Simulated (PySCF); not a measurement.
## A series of related molecules

The calculation used TDDFT B3LYP/def2-SVPD circular dichroism and optical rotation, one conformer, gas phase in PySCF. Geometry: GFN2-xTB.

Each molecule in one low-energy conformer. The parent is C#C[Si@@H](P)[C@@H](C)OC.

The molecule is flexible and this is one conformer; a measurement averages over conformers.

Task: How does the specific rotation at 589.3 nm (origin-invariant length gauge) change along this series?
- C#C[Si@@H](P)[C@@H](C)OC (base)
- C#C[Si@@H](P)[C@H](C)OC (diastereomer)

Result: 
```csv
molecule,[α]589 (deg dm⁻¹ (g/mL)⁻¹),S1 (eV),"R(S1), velocity form (10⁻⁴⁰ esu² cm²)"
C#C[Si@@H](P)[C@@H](C)OC,+31.7,5.52,-0.5
C#C[Si@@H](P)[C@H](C)OC,+74.8,5.57,+12.3
```
The specific rotation at 589.3 nm (origin-invariant length gauge) is lowest for C#C[Si@@H](P)[C@@H](C)OC and highest for C#C[Si@@H](P)[C@H](C)OC.

Of two timed runs behind this (inputs of 19 atoms), the shorter took 1.9 min of wall time and the longer 2.1 min, on one thread of Arm Neoverse V1. The hosts were shared, so the times are rough.
